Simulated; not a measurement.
Bk3+, configuration [Rn] 5f7 6d1 (not the ground configuration).

Method: Dirac Kohn-Sham, PBE, spin-unpolarised, spherical densities, finite nucleus; open shells fill j = l - 1/2 first; Fermi nuclear charge, rms radius 5.82 fm (estimated from 0.836 A^(1/3) + 0.57 fm); computed with a radial shooting solver on a logarithmic mesh with Libxc functionals.

Energy parts (eV):
| part | energy |
|---|---|
| total | -876134.61 |
| kinetic | 1104733.17 |
| electron-nucleus | -2287756.22 |
| Hartree | 321243.02 |
| exchange-correlation | -14354.58 |

Orbitals (lengths in bohr, moments of r in powers of bohr; <r^-3> diverges for s and p1/2):
orbital  occ.  eigenvalue (eV)       <r^4>  <r^-3>
1s1/2       2        -131732.3   1.474e-07       -
2s1/2       2        -25137.97  0.00001943       -
2p1/2       2        -24318.25  0.00001089       -
2p3/2       4        -19322.29  0.00002260   42910
3s1/2       2        -6477.344   0.0006895       -
3p1/2       2        -6095.868   0.0005773       -
3p3/2       4        -4928.842   0.0009810   10890
3d3/2       4        -4323.622   0.0006121    1949
3d5/2       6        -4094.296   0.0007098    1452
4s1/2       2        -1725.046     0.01361       -
4p1/2       2        -1548.785     0.01364       -
4p3/2       4        -1236.423     0.02190    2961
4d3/2       4        -956.1663     0.02226   503.1
4d5/2       6        -899.8181     0.02528   363.9
4f5/2       6        -530.7576     0.02459   92.83
4f7/2       8        -515.4251     0.02613   86.24
5s1/2       2        -417.2098      0.2291       -
5p1/2       2        -345.7295      0.2674       -
5p3/2       4        -267.0308      0.4328   742.9
5d3/2       4        -161.8092      0.6816   107.4
5d5/2       6        -150.0152      0.7844   76.39
5f5/2       6         -36.3189       4.325   10.52
5f7/2       1         -34.6642       4.836   9.535
6s1/2       2         -85.1034       5.144       -
6p1/2       2         -63.3474       7.865       -
6p3/2       4         -49.8073       14.08   122.1
6d3/2       1         -25.2978       52.68   10.47
6d5/2       0         -24.1690       61.48   7.281
7s1/2       0         -24.4414       140.5       -
7p1/2       0         -19.2528       243.5       -
7p3/2       0         -16.9498       373.7   22.22

The highest occupied level is 6d3/2 at -25.298 eV. Summed over all electrons, <r^2> = 52.34 bohr^2, which gives a Langevin (diamagnetic) susceptibility term of -41.5 x 10^-6 cm^3/mol. The density falls to 0.001 e/bohr^3 at r = 3.63 bohr.

Time and hardware: the calculation behind this took 0.29 s on one thread (processor not recorded).
